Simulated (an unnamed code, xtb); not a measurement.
# GaH2NSTe: which of two structures lies lower

We compare I, `[NH2][Ga]1[S][Te]1`, a singlet, with II, a singlet given by its coordinates. Both are isolated molecules in the gas phase, relaxed with PBE0-D3(BJ)/def2-SVP; the shapes shown needn't be the lowest conformers.

I (Å):

```xyz
6

Ga   -0.3434    1.8075    0.5593
N    -0.0463    0.5806   -0.7092
S     0.6224    3.0188    2.0970
Te   -1.9524    3.1730    1.8859
H    -0.7673    0.2988   -1.3614
H     0.8865    0.3714   -1.0436
```

II (Å):

```
atom    x (Å)    y (Å)    z (Å)
  Ga   1.4007  -0.8327  -2.9596
   N  -1.5407   0.6944  -0.8249
   S   0.7080  -2.0368  -1.0602
  Te  -1.3728  -1.0759  -1.8144
   H  -1.5423   0.5539   0.1847
   H  -0.7881   1.3380  -1.0647
```

Close contacts (Å): Ga1–S3 2.35, Ga1–Te4 3.01, N2–Te4 2.04, S3–Te4 2.41, N2–H5 1.02, N2–H6 1.02.

Energies in hartree; the thermal terms are from PBE0-D3(BJ)/def2-SVP harmonic frequencies (ideal gas, rigid rotor, one conformer each, 298.15 K, 1 atm) and include the zero-point energy:

```
                               I            II
E, CCSD(T)/def2-SVP  −2643.698925  −2643.665292
    E, MP2/def2-SVP  −2643.658538  −2643.618073
  E, MP2/def2-TZVPP  −2644.569577  −2644.539570
  zero-point energy      0.027364      0.027949
       H(298 K) − E      0.035015      0.035352
       G(298 K) − E     −0.005905     −0.005509
```

Problem. Correct the CCSD(T) difference for the basis set by the MP2 change, then work out ΔE, ΔE₀, ΔH and ΔG for I → II in kJ/mol (1 Eh = 2625.50 kJ/mol) and the equilibrium ratio [II]/[I].

Solution. 1. Differences II − I: CCSD(T) +0.033633, MP2 in the small set +0.040465, MP2 in the large set +0.030007 Eh.
2. ΔE = +0.033633 + (+0.030007 − (+0.040465)) = +0.023175 Eh = +60.85 kJ/mol.
3. ΔE₀ = ΔE + ΔZPE = +0.023175 + (+0.000585) Eh = +62.38 kJ/mol.
4. ΔH = ΔE + (+0.000337) Eh = +61.73 kJ/mol.
5. ΔG = ΔE + (+0.000396) Eh = +61.89 kJ/mol, so ΔS = (ΔH − ΔG)/T = −0.5 J/(mol K).
6. kT = 0.9442 mEh, so K = [II]/[I] = exp(−ΔG/kT) = exp(−24.96) ≈ 1.4 × 10^−11.

Structure I is favoured at this temperature. An error of 4 kJ/mol in ΔG would change K by a factor of 5. The basis-set step is large, which makes the value less sure. GFN2-xTB gave ΔE the other sign. Mirror images and further conformers aren't counted.

Other levels gave ΔE = −12.1 (GFN2-xTB); +297.0 (HF/STO-3G, GFN2-xTB geometries); +69.5 (r2SCAN-D4/def2-SVP, GFN2-xTB geometries); +61.0 (PBE0-D3(BJ)/def2-SVP); +94.3 (HF/def2-SVP); +106.2 (MP2/def2-SVP); +88.3 (CCSD(T)/def2-SVP) kJ/mol. The correlated steps freeze 19 core orbitals; the filled d shell of Ga and Te is correlated, in a basis made for valence electrons. Atoms past krypton carry core potentials in the def2 sets, without spin–orbit terms. Programs: unnamed code, xtb 6.7.1.

Wall-clock times with 6 atoms in the input: unnamed code (12 runs), 3.9 s to 6.3 min each. They ran on one thread of AMD EPYC (Zen 3). Each time covers all that its run computed. The hosts were shared, so the times are rough. The unnamed code was a development build.
